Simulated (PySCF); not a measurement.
Changes within a family of molecules, several properties at once.

PySCF, CAM-B3LYP/def2-SVPD, density fitting, gas phase; each molecule at its own PBE0-D3(BJ)/def2-SVP geometry, one conformer. Singlet excitations by full TDDFT with frozen cores and triplets by Tamm–Dancoff TDDFT. 

Reference: `C=C[Si](C=C)(OC)OC`, with HOMO energy -9.11 eV, LUMO energy 0.54 eV, lowest singlet excitation 6.20 eV, lowest triplet excitation 4.20 eV, mean polarisability 103.7 au and dipole moment 1.49 D.

Changes against it:

| molecule | Δ HOMO energy (eV) | Δ LUMO energy (eV) | Δ lowest singlet excitation (eV) | Δ lowest triplet excitation (eV) | Δ mean polarisability (au) | Δ dipole moment (D) |
| --- | --- | --- | --- | --- | --- | --- |
| C=C[Si](C=C)(N=C=O)N=C=O | -0.50 | -0.66 | +0.18 | -0.03 | +10.0 | +1.95 |
| C=C[Si](C=C)(CCCC)CCCC | +0.39 | +0.29 | +0.28 | +0.02 | +67.7 | -1.31 |
| C=C[Si](C=C)(N(C)C)N(C)C | +1.77 | +0.04 | -1.11 | -0.02 | +34.4 | -1.27 |

Rows whose labels were lost:

| row | Δ HOMO energy (eV) | Δ LUMO energy (eV) | Δ lowest singlet excitation (eV) | Δ lowest triplet excitation (eV) | Δ mean polarisability (au) | Δ dipole moment (D) |
| --- | --- | --- | --- | --- | --- | --- |
| P | +0.14 | +0.07 | +0.02 | 0.00 | +48.2 | +0.04 |
| Q | +1.81 | +0.31 | -0.90 | +0.01 | +57.4 | -1.32 |

**Question.** Which row belongs to which of `C=C[Si](C=C)(N(C)CC)N(C)CC` and `C=C[Si](C=C)(OC(C)C)OC(C)C`?

**Answer.** P = `C=C[Si](C=C)(OC(C)C)OC(C)C` and Q = `C=C[Si](C=C)(N(C)CC)N(C)CC`. P and Q are told apart most clearly by the HOMO energy (+0.14 against +1.81 eV).

Timing: 6 timed runs behind this (TDDFT CAM-B3LYP/def2-SVPD; inputs of 17 to 37 atoms) took 2 to 5.5 min of wall time each (median 4.8 min), on 2 threads of various AMD EPYC and Intel Xeon processors. The hosts were shared with other jobs.
